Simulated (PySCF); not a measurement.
**Calculated NMR data**

PySCF 2.14.0 with density-fitted response routines calculation with GFN2-xTB geometry and shielding tensors at PBE0/pcSseg-1 (GIAO); rapidly exchanging positions averaged, one conformer, isolated molecule, non-relativistic.

Shifts are taken against calculated references (same method and geometry level): TMS for ¹H (31.72 ppm), ¹³C (186.93 ppm). Splittings of carbon signals by F and P are missing where no couplings were computed. Where no couplings were computed, multiplicities follow the n + 1 count of equivalent neighbours, and m marks all less simple cases (inequivalent or close neighbours, rings, F or P nearby). Shifts are as computed. Against solution values, carbons near 30 ppm lie about +3 ppm off and those near 130 ppm about +5 ppm. Of 1211 compounds with measured shifts, 218 miss one by over three times the rms of a fit or turn the order of signals round; such compounds aren't used in these exercises. OH and NH positions are gas-phase values without hydrogen bonding to other molecules.

**1.** `[H]/N=C\c1ccc(F)cn1`, C6H5FN2. ¹H NMR (600 MHz, computed): δ 13.20 (br s, 1H), 8.91 (m, 1H), 8.51 (s, 1H), 7.77 (m, 1H), 7.45 (m, 1H). ¹³C{¹H} NMR (computed): δ 169.5, 166.9, 150.0, 144.5, 130.7, 130.1.

**2.** SMILES CC(C)(C)n1nncc1F, C6H10FN3. ¹H NMR (600 MHz, computed): δ 7.37 (m, 1H), 1.72 (s, 9H). ¹³C{¹H} NMR (computed): δ 166.6, 120.4, 57.5, 30.0.

**3.** `[C@@H]1(C(C)(C)C)C[C@@H]1F`, C7H13F. ¹H NMR (600 MHz, computed): δ 4.67 (m, 1H), 1.09 (s, 9H), 0.91 (m, 1H), 0.57 (m, 1H), 0.48 (m, 1H). ¹³C{¹H} NMR (computed): δ 76.0, 32.3, 31.1, 30.3, 9.1.

Run times: 3 timed runs behind this (PBE0/pcSseg-1 NMR shielding; inputs of 14 to 21 atoms) took 26 s to 2.1 min of wall time each, on one thread of Arm Neoverse V1 (where recorded). Some hosts were shared with other jobs, which can slow a run.
